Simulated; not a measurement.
All-electron atom: U5+ in [Rn] 7p1 (not the ground configuration). Method: scalar-relativistic Kohn-Sham, BLYP, spin-polarised, spherical densities, finite nucleus; open shells are filled with parallel spins first (spin-orbit coupling, left out, can overturn this in heavy ions); Fermi nuclear charge, rms radius 5.8571 fm; computed with a radial shooting solver on a logarithmic mesh with Libxc functionals.

Unscreened Slater integrals over Kohn-Sham orbitals (eV). They are taken over the spin-up orbitals.

integral     value
F0(7p,7p)   7.4837
F2(7p,7p)   4.1611
F0(7p,6p)   9.0665
F2(7p,6p)   3.0435
G0(7p,6p)  0.55077
G2(7p,6p)  0.80405
F0(7p,6s)   9.2918
G1(7p,6s)   1.0043
F0(7p,5d)   9.7625
F2(7p,5d)   1.7662
G1(7p,5d)  0.38130
G3(7p,5d)  0.40434
F0(6p,6p)   14.883
F2(6p,6p)   8.2077
F0(6p,6s)   15.970
G1(6p,6s)   10.171
F0(6p,5d)   17.907
F2(6p,5d)   6.3604
G1(6p,5d)   1.9185
G3(6p,5d)   1.8608
F0(6s,6s)   17.486
F0(6s,5d)   20.405
G2(6s,5d)   3.6185
F0(5d,5d)   28.089
F2(5d,5d)   14.929
F4(5d,5d)   10.187

Derived for the open shells (J is the average intra-shell exchange parameter used in DFT+U). 7p: J = F2/5 = 0.8322 eV.

Run time: the run behind this took 0.24 s (wall time) on one thread (processor not recorded).
